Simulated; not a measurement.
Po, configuration [Xe] 4f14 5d9 6s2 6p5 (not the ground configuration).

All-electron calculation, scalar-relativistic Kohn-Sham, SCAN, spin-polarised, spherical densities, finite nucleus; open shells are filled with parallel spins first (spin-orbit coupling, left out, can overturn this in heavy ions); meta-GGA in the generalised Kohn-Sham scheme; Fermi nuclear charge, rms radius 5.5628 fm. Program: a radial shooting solver on a logarithmic mesh with Libxc functionals.

Energy parts (eV):
total: -603760.04
kinetic: 686801.61
electron-nucleus: -1510091.99
Hartree: 230523.06
exchange-correlation: -10992.72

Orbitals (lengths in bohr, moments of r in powers of bohr; <r^-3> diverges for s and p1/2; r(90%) holds 90 % of the orbital's charge):
orbital  occ.  eigenvalue (eV)  r(90%)   <1/r>  <r^-3>       <r^4>
1s up       1        -93325.79  0.0285   105.2       -   3.138e-07
1s down     1        -93325.77  0.0285   105.2       -   3.138e-07
2s up       1        -16881.20   0.102   24.75       -  0.00004476
2s down     1        -16881.10   0.102   24.75       -  0.00004476
2p up       3        -14400.90  0.0974   21.54   32590  0.00003779
2p down     3        -14400.79  0.0974   21.54   32590  0.00003779
3s up       1        -4116.119   0.247   9.175       -    0.001595
3s down     1        -4116.061   0.247   9.175       -    0.001595
3p up       3        -3406.326   0.256   8.246    7637    0.001804
3p down     3        -3406.254   0.256   8.246    7637    0.001804
3d up       5        -2701.842   0.240   7.714   910.1    0.001391
3d down     5        -2701.728   0.240   7.714   910.1    0.001391
4s up       1        -969.3979   0.529   3.957       -     0.03419
4s down     1        -969.2040   0.529   3.956       -     0.03419
4p up       3        -735.8408   0.571   3.549    1902     0.04612
4p down     3        -735.6676   0.571   3.548    1902     0.04609
4d up       5        -470.9929   0.615   3.194   202.5     0.06123
4d down     5        -470.7962   0.615   3.194   202.5     0.06113
4f up       7        -181.4144   0.676   2.814   42.10     0.09138
4f down     7        -181.1835   0.676   2.815   42.13     0.09089
5s up       1        -181.1172    1.15   1.689       -      0.7635
5s down     1        -179.8288    1.15   1.692       -      0.7617
5p up       3        -114.4545    1.31   1.459   375.7       1.305
5p down     3        -113.0938    1.32   1.460   376.5       1.311
5d up       5         -38.9097    1.71   1.139   28.71       3.816
5d down     4         -37.7813    1.72   1.136   28.53       3.839
6s up       1         -19.7886    2.93  0.6414       -       31.79
6s down     1         -18.9096    2.91  0.6483       -       31.04
6p up       3          -7.2817    3.92  0.4831   38.42       102.3
6p down     2          -6.3529    4.03  0.4768   37.88       114.7

The highest occupied level is 6p down at -6.353 eV. The electron density at the nucleus is 3.486e+06 e/bohr^3 (large components only). Spin moment in Bohr magnetons: 2. The spin density at the nucleus is -23.47 e/bohr^3 (1s -0.61, 2s -0.34, 3s 0.41, 4s 4.15, 5s -14.39, 6s -12.70). The density falls to 0.001 e/bohr^3 at r = 4.68 bohr. Summed over all electrons, <r^2> = 77.32 bohr^2, which gives a Langevin (diamagnetic) susceptibility term of -61.2 x 10^-6 cm^3/mol.

The run behind this took 0.49 s of wall time on one thread (processor not recorded).
